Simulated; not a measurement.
Results of a calculation; reference values are marked as such.
Cm52+, 44 electrons, occupied as [Kr] 4d8.

Code: a radial shooting solver on a logarithmic mesh with Libxc functionals. Model: scalar-relativistic Kohn-Sham, SCAN, spin-polarised, spherical densities, finite nucleus; open shells are filled with parallel spins first (spin-orbit coupling, left out, can overturn this in heavy ions); meta-GGA in the generalised Kohn-Sham scheme; Fermi nuclear charge, rms radius 5.8153 fm.

Energy parts (hartree):
part                       energy
total                 -29273.2558
kinetic                35397.1887
electron-nucleus      -70263.6387
Hartree                 5994.6707
exchange-correlation    -401.4765

Orbitals (lengths in bohr, moments of r in powers of bohr; <r^-3> diverges for s and p1/2; r(90%) holds 90 % of the orbital's charge):
orbital  occ.  eigenvalue (hartree)      <r^2>  <r^-3>  r(90%)      <r>
1s up       1             -4831.549  0.0002317       -  0.0238  0.01280
1s down     1             -4831.542  0.0002317       -  0.0238  0.01280
2s up       1             -998.3820   0.003437       -  0.0840  0.05368
2s down     1             -998.3041   0.003437       -  0.0840  0.05368
2p up       3             -834.4082   0.003146   57100  0.0829  0.05063
2p down     3             -834.3252   0.003146   57100  0.0829  0.05063
3s up       1             -326.3857    0.02166       -   0.202   0.1375
3s down     1             -326.3275    0.02165       -   0.202   0.1375
3p up       3             -280.8415    0.02346   14430   0.212   0.1422
3p down     3             -280.7749    0.02345   14430   0.212   0.1422
3d up       5             -244.4843    0.01950    1536   0.199   0.1294
3d down     5             -244.3843    0.01950    1535   0.199   0.1294
4s up       1             -145.9639    0.08839       -   0.397   0.2803
4s down     1             -145.6276    0.08846       -   0.397   0.2804
4p up       3             -129.6145    0.09939    4691   0.423   0.2963
4p down     3             -129.2902    0.09950    4684   0.423   0.2964
4d up       5             -115.1252     0.1001   492.1   0.431   0.2959
4d down     3             -114.8027     0.1002   491.9   0.431   0.2960

The highest occupied level is 4d down at -3123.9 eV. The electron density at the nucleus is 9.64e+06 e/bohr^3 (large components only). For comparison, the ionisation energy in NIST's Atomic Spectra Database is 3125 eV (theoretical). In exact Kohn-Sham theory the highest level is minus the ionisation energy, but local and semilocal functionals leave it too shallow, through self-interaction and a potential that decays too fast; potentials with the right tail come closer. Spin moment in Bohr magnetons: 2. The density falls to 0.001 e/bohr^3 at r = 0.84 bohr.

The calculation behind this took 0.18 s of wall time on one thread (processor not recorded).
